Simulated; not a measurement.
Reaction (formal exchange of groups at the Si–C bond): `O/C(=C\F)[SiH2]F` + `NC(N)(O)O` → `NC(O)(O)[SiH2]F` + `N/C(O)=C\F`

Isolated molecules relaxed with PBE0-D4/def2-TZVP; ΔE leaves out vibrations. CCSD(T)/CBS is the MP2 limit (def2-TZVPP, def2-QZVPP) plus CCSD(T) − MP2 in def2-TZVPP, frozen cores. Double bonds are as drawn, so ΔE can hold a change between cis and trans. DFT in def2-TZVPP. B3LYP here is the variant with VWN-RPA as its local correlation; programs differ in this. Each species was taken in one conformer, which may not be the lowest.

`O/C(=C\F)[SiH2]F`:

```xyz
10

O     1.400   -0.691    0.787
C     0.333   -0.002    0.299
C    -0.052    1.180    0.767
F     0.625    1.759    1.779
Si   -0.582   -0.829   -1.097
F    -1.781    0.149   -1.505
H     1.803   -0.184    1.501
H    -0.892    1.757    0.408
H     0.299   -1.014   -2.274
H    -1.153   -2.125   -0.665
```

`NC(N)(O)O`:

Cartesian coordinates in Å:
```
N 0.191 -1.184 -0.500
C 0.215 0.126 0.099
N -1.134 0.630 0.065
O 1.162 0.895 -0.583
O 0.660 0.175 1.423
H 1.079 -1.638 -0.324
H -0.543 -1.743 -0.084
H -1.120 1.613 0.305
H -1.519 0.533 -0.866
H 1.114 0.623 -1.504
H -0.104 -0.030 1.969
```

`NC(O)(O)[SiH2]F`:

Cartesian coordinates in Å:
```
N -0.705 0.759 1.063
C -0.367 -0.085 -0.051
O -1.056 0.471 -1.143
O -0.706 -1.435 0.119
Si 1.525 0.079 -0.213
F 2.051 -0.814 -1.439
H -1.610 1.195 0.935
H -0.671 0.247 1.932
H -0.822 -0.037 -1.926
H -1.668 -1.484 0.214
H 1.842 1.490 -0.521
H 2.187 -0.386 1.029
```

`N/C(O)=C\F`:

Cartesian coordinates in Å:
```
N -0.636 0.949 -0.480
C -0.131 -0.218 0.080
O -1.070 -1.130 0.441
C 1.157 -0.496 0.251
F 2.083 0.465 0.033
H 0.095 1.581 -0.774
H -1.294 1.422 0.127
H -1.756 -1.121 -0.238
H 1.552 -1.451 0.559
```

```tsv
level	ΔE (kJ/mol)	difference from CCSD(T)/CBS
PBE-D4	34.1	-15.7
r2SCAN-D4	44.9	-4.9
PBE0-D4	40.9	-8.9
B3LYP-D4	37.9	-11.9
ωB97X-V	45.5	-4.3
ωB97M-V	45.0	-4.8
B2PLYP	44.7	-5.1
PBE	34.8	-15.0
r2SCAN	45.1	-4.7
PBE0	41.6	-8.2
B3LYP	39.0	-10.8
HF/def2-TZVPP	55.2	5.4
MP2/def2-TZVPP	51.9	2.1
SCS-MP2/def2-TZVPP	52.3	2.5
CCSD/def2-TZVPP	51.7	1.9
CCSD(T)/def2-TZVPP	51.4	1.6
HF/def2-QZVPP	55.4	5.6
MP2/def2-QZVPP	51.0	1.2
SCS-MP2/def2-QZVPP	51.5	1.7
HF/CBS(def2)	55.5	5.7
MP2/CBS(def2)	50.3	0.5
CCSD/CBS(def2)	50.0	0.2
CCSD(T)/CBS	49.8	0
```

Largest T1 diagnostic among the species: 0.013.

In def2-TZVPP, CCSD(T) changes the Hartree–Fock value by −3.8 kJ/mol (the triples alone add −0.3 kJ/mol) and MP2 changes it by −3.4 kJ/mol. From PBE to PBE0 (25 % exact exchange), in def2-TZVPP and without D4, ΔE moves by +6.8 kJ/mol.

CCSD(T)/CBS has its own doubt, a few kJ/mol and more with outer-core shells, so smaller differences from it don't rank the levels.

Wall times of runs on species here (9 to 12 atoms): PBE-D4/def2-TZVPP single point (4 runs), 1.9 to 7 s each; B3LYP-D4/def2-TZVPP single point (4 runs), 3.1 to 13 s each; wB97X-V/def2-TZVPP single point (4 runs), 6 to 18 s each; wB97M-V/def2-TZVPP single point (4 runs), 8.5 to 25 s each; PBE0-D4/def2-TZVP relaxation (4 runs), 15 s to 1.7 min each; CCSD(T)/def2-TZVPP single point (4 runs), 2.4 to 7.5 min each. They ran on 2 to 4 threads of various Arm Neoverse and Intel Xeon processors. The hosts were shared, and the program was a development build.
